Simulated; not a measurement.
The beryllium ion Be3+, 1 electrons, occupied as 1s0.5 2p0.5 (fractional occupations, a model configuration).

All-electron calculation, scalar-relativistic Kohn-Sham, BP86, spin-polarised, spherical densities, finite nucleus; open shells are filled with parallel spins first; Fermi nuclear charge, rms radius 2.519 fm. Program: a radial shooting solver on a logarithmic mesh with Libxc functionals.

Energy parts (eV):
total: -137.381
kinetic: 137.461
electron-nucleus: -273.414
Hartree: 17.260
exchange-correlation: -18.686

Orbitals (lengths in bohr, moments of r in powers of bohr):
orbital  occ.  eigenvalue (eV)   <r^2>     <r>   <1/r>
1s up     0.5        -207.1693  0.1817  0.3686   4.078
2p up     0.5         -43.0300   2.123   1.328  0.9455

The highest occupied level is 2p up at -43.030 eV. Summed over all electrons, <r^2> = 1.152 bohr^2, which gives a Langevin (diamagnetic) susceptibility term of -0.913 x 10^-6 cm^3/mol. The density falls to 0.001 e/bohr^3 at r = 2.35 bohr.

The calculation behind this took 0.04 s on one thread (processor not recorded).
